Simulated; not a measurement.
Reactions of `C=C[SiH2][S][GeH3]`.

Computed with an electronic-structure code on PBE0-D4/def2-TZVP structures; ΔE is electronic, products minus reactants. CCSD(T)/CBS adds triple-zeta CCSD(T) − MP2 to the extrapolated MP2 energy (def2 sets, frozen cores). This one scheme is used for every species. Functionals use def2-TZVPP. def2 core potentials past Kr. For Ge, Te outer-core shells are correlated without core-valence functions, which leaves a few kJ/mol of doubt a bond. Scalar relativity is left out up to krypton. Each species was taken in one conformer, which may not be the lowest.

```csv
reaction,ωB97X-V (kJ/mol)
`C=C[SiH2][S][GeH3]` + `[SiH3][TeH]` → `C=C[Te][SiH3]` + `[SiH3][S][GeH3]`,44
`C=C[SiH2][S][GeH3]` + CH₃OH → `C[O][GeH3]` + `C=C[SiH2]S`,26
`C=C[SiH2][S][GeH3]` + `C1=CN1` → `C=CN1C=C1` + `[SiH3][S][GeH3]`,41
`C=C[SiH2][S][GeH3]` + NH₃ → `[NH2][GeH3]` + `C=C[SiH2]S`,53
`C=C[SiH2][S][GeH3]` + H₂ → `C=C[SiH3]` + `[SH][GeH3]`,47
`C=C[SiH2][S][GeH3]` + H₂ → GeH₄ + `C=C[SiH2]S`,27
`C=C[SiH2][S][GeH3]` + `C=N` → `C=[N][GeH3]` + `C=C[SiH2]S`,53
`C=C[SiH2][S][GeH3]` + `O[SiH](O)F` → `C=C[SiH2][Si](O)(O)F` + `[SH][GeH3]`,77
`C=C[SiH2][S][GeH3]` + HCl → `C=C[SiH2]Cl` + `[SH][GeH3]`,-32
`C=C[SiH2][S][GeH3]` + `O[SiH](Cl)Cl` → `Cl[SiH](Cl)[O][GeH3]` + `C=C[SiH2]S`,6
```

Task: Give the CCSD(T)/CBS values in the same order. (Best estimate.)

Result: The calculation gave: 39, 32, 47, 58, 54, 33, 56, 86, -27, 10 kJ/mol.

Largest T1 diagnostic: 0.013, for `C=[N][GeH3]`.

Wall times of runs on species here (2 to 14 atoms): PBE0-D4/def2-TZVPP single point (23 runs), 0.05 to 8.5 s each on 2 to 4 threads, plus one NVIDIA H100 GPU for 2 of the runs; PBE0-D4/def2-TZVP vibrational analysis (21 runs), 0.15 s to 3.6 min each on 2 to 4 threads, plus one NVIDIA H100 GPU for one of the runs. They ran on various AMD EPYC, Arm Neoverse and Intel Xeon processors (where recorded). Some hosts and some GPUs were shared, and the program was a development build.
